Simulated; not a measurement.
Results of a calculation; reference values are marked as such.
Species: Xe11+. Configuration: [Kr] 4d7 (the NIST ground configuration). Level of theory: scalar-relativistic Kohn-Sham, HCTH/407, spin-polarised, spherical densities, finite nucleus; open shells are filled with parallel spins first (spin-orbit coupling, left out, can overturn this in heavy ions); Fermi nuclear charge, rms radius 4.7859 fm (a radial shooting solver on a logarithmic mesh with Libxc functionals).

Local quantities along the radius. ELF = 1/(1 + alpha^2) is the electron localisation function; alpha = (tau - tau_W)/tau_unif compares the Pauli kinetic energy density with that of the uniform gas (summed over spins). tau is taken from the large components.

```
   r/bohr * ELF (the largest magnitude, 0.999, reaches the edge; | marks zero)
0.0009274 |                                                      *
 0.001054 |                                                      *
 0.001198 |                                                      *
 0.001351 |                                                      *
 0.001535 |                                                      *
 0.001745 |                                                      *
 0.001983 |                                                      *
 0.002236 |                                                      *
 0.002541 |                                                      *
 0.002888 |                                                      *
 0.003283 |                                                      *
 0.003701 |                                                      *
 0.004207 |                                                      *
 0.004781 |                                                      *
 0.005434 |                                                      *
 0.006127 |                                                      *
 0.006963 |                                                      *
 0.007914 |                                                      *
 0.008995 |                                                      *
  0.01014 |                                                      *
  0.01153 |                                                     *
   0.0131 |                                                     *
  0.01489 |                                                    *
  0.01692 |                                                   *
  0.01908 |                                                 *
  0.02169 |                                             *
  0.02465 |                                      *
  0.02801 |                              *
  0.03158 |                       *
   0.0359 |                  *
   0.0408 |                 *
  0.04637 |                   *
  0.05228 |                        *
  0.05942 |                               *
  0.06753 |                                     *
  0.07676 |                                        *
  0.08654 |                                        *
  0.09836 |                                     *
   0.1118 |                               *
   0.1271 |                       *
   0.1433 |                 *
   0.1628 |                  *
   0.1851 |                        *
   0.2103 |                                *
    0.239 |                                       *
   0.2695 |                                         *
   0.3063 |                                       *
   0.3482 |                                *
   0.3957 |                  *
   0.4461 |          *
   0.5071 |             *
   0.5763 |                          *
    0.655 |                                       *
   0.7385 |                                           *
   0.8394 |                                          *
    0.954 |                                      *
    1.084 |                              *
    1.222 |                   *
    1.389 |        *
    1.579 |  *
    1.795 |*
    2.024 *
      2.3 *
    2.614 *
```

On this mesh the ELF has minima near r = 0.041, 0.14, 0.45 bohr, which separate the shells, and maxima near 0.087 (0.75), 0.27 (0.76), 0.74 (0.79).

Run time: the run behind this needed 0.21 s (wall time) on one thread of Arm Neoverse V2. The host was shared with other jobs.
